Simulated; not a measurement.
Consider the ligand exchange at the Si–O bond: `CO[SiH](Cl)Cl` + `N[SiH](F)F` → `F[SiH](F)N[SiH](Cl)Cl` + CH₃OH.

Program: an electronic-structure code. Geometries: PBE0-D4/def2-TZVP. ΔE: electronic, gas phase. CBS: MP2 limit from def2 TZ/QZ plus the TZ coupled-cluster correction, frozen cores. This one scheme is used for every species. DFT in def2-TZVPP. One conformer a species, not always the lowest.

Task: Is it downhill or uphill in electronic energy at CCSD(T)/CBS, and by how much? (An estimate is asked.)

Result: Computed: Uphill: ΔE = +45.5 kJ/mol.

Task: What do these levels give: PBE0-D4, PBE, SCS-MP2/def2-TZVPP, CCSD/def2-TZVPP, CCSD(T)/def2-TZVPP, CCSD/CBS(def2)? (Best estimate.)

Result: The calculation gave: PBE0-D4 42.5, PBE 46.6, SCS-MP2/def2-TZVPP 47.7, CCSD/def2-TZVPP 46.6, CCSD(T)/def2-TZVPP 45.5, CCSD/CBS(def2) 46.5 kJ/mol.

Largest T1 diagnostic among the species: 0.011.

The D4 term adds −6.1 kJ/mol with B3LYP and −3.5 kJ/mol with PBE0; it sums over pairs of atoms, weighted by their polarisabilities, and B3LYP, whose exchange is more repulsive, gets the larger term. In def2-TZVPP, CCSD(T) changes the Hartree–Fock value by −9.4 kJ/mol (the triples alone add −1.0 kJ/mol) and MP2 changes it by −8.6 kJ/mol.

B3LYP here is the variant with VWN-RPA as its local correlation; programs differ in this.

Wall times of runs on species here (6 to 10 atoms): PBE0-D4/def2-TZVPP single point (4 runs), 1.2 to 3.3 s each on 2 to 4 threads, plus one NVIDIA H100 GPU for one of the runs; PBE0-D4/def2-TZVP vibrational analysis (3 runs), 29 s to 2.3 min each on 2 to 4 threads. They ran on AMD EPYC 7R13 or Arm Neoverse V1 (where recorded). Some hosts and some GPUs were shared, so the times are rough. The program was a development build.
